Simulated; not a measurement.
Ideal-gas functions of BrH$_{3}$O$_{3}$Sn, SMILES `[OH][Sn]([OH])([OH])[Br]` at 600 K and 1 bar, from a frequency run at PBE0-D4/def2-TZVP.

Molar mass 249.64 g/mol, point group C1 (symmetry number 1), electronic degeneracy 1, moments of inertia 173.828, 482.357, 494.226 u Å². Harmonic wavenumbers (cm⁻¹, unscaled): 78, 109, 143, 154, 166, 177, 187, 227, 273, 638, 653, 663, 865, 874, 893, 3868, 3880, 3881.

Use S(trans) = R[1.5 ln M + 2.5 ln T − 1.1517]; rotational temperatures θ = 24.2544 K / I; S(rot) = R[ln(√π/σ · √(T³/θAθBθC)) + 1.5]; for each mode x = 1.438777 ν̃/T, S = R[x/(eˣ − 1) − ln(1 − e⁻ˣ)] and H = RT x/(eˣ − 1); 1 cm⁻¹ = 0.0119627 kJ/mol; R = 8.31446 J/(mol·K).

Task: By hand: the entropy, in J/(mol·K).

Result: Translation 192.2. Rotation: θ = 0.1395, 0.0503, 0.0491 K, giving 130.2. Vibration, mode by mode: 22.27, 19.49, 17.25, 16.64, 16.03, 15.50, 15.05, 13.47, 11.98, 5.55, 5.39, 5.28, 3.59, 3.53, 3.41, 0.01, 0.01, 0.01, in all 174.5. Electronic 0.0. Sum 496.9 J/(mol·K).

Task: By hand: H − E and G − E in kJ/mol, counted from the electronic energy.

Result: Zero-point energy ½ × 17729 × 0.0119627 = 106.0; thermal vibration 47.1; translation, rotation and pV give 4 RT = 20.0. H − E = 173.1 kJ/mol, and G − E = 173.1 − 600 × 496.9/1000 = -125.0 kJ/mol.

Vibration gives 35 % of the entropy, 59.0 J/(mol·K) of it from the modes under 150 cm⁻¹: soft modes count most, and the harmonic formula is weakest for them. The sum counts one conformer and one mirror image; others add a mixing term.

Wall-clock times of runs on this molecule (8 atoms): PBE0-D4/def2-TZVP relaxation, 2.4 min; PBE0-D4/def2-TZVP vibrational analysis, 6.4 min. They ran on 4 threads of AMD EPYC. The hosts were shared, so the times are rough. The program was a development build.
